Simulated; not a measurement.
The uranium ion U18+, 74 electrons, occupied as [Xe] 4f14 5d5 6p1 (not the ground configuration). All-electron calculation, Dirac Kohn-Sham, PBE, spin-unpolarised, spherical densities, finite nucleus; open shells fill j = l - 1/2 first; Fermi nuclear charge, rms radius 5.8571 fm. Program: a radial shooting solver on a logarithmic mesh with Libxc functionals.

Normalised radial functions P(r) = r R(r) (large component), r in bohr:

r            5p1/2
0.0008358   0.0226
0.001267    0.0332
0.001936    0.0500
0.002935    0.0759
0.004485    0.1179
0.006853    0.1830
0.01039     0.2735
0.01587     0.3796
0.02426     0.4389
0.03677     0.3243
0.05618    -0.0827
0.08517    -0.5542
0.1301     -0.3836
0.1989      0.5911
0.3015      0.6758
0.4606     -0.8305
0.7039     -1.4368
1.067      -0.5638
1.63       -0.0509
2.472      -0.0007
3.777      0.0000

5p1/2: eigenvalue -590.38 eV, 3 radial nodes at r = 0.0525, 0.156, 0.373 bohr, <r> = 0.670 bohr, 90 % of the charge inside 0.946 bohr.

The calculation behind this took 0.18 s (wall time) on one thread (processor not recorded).
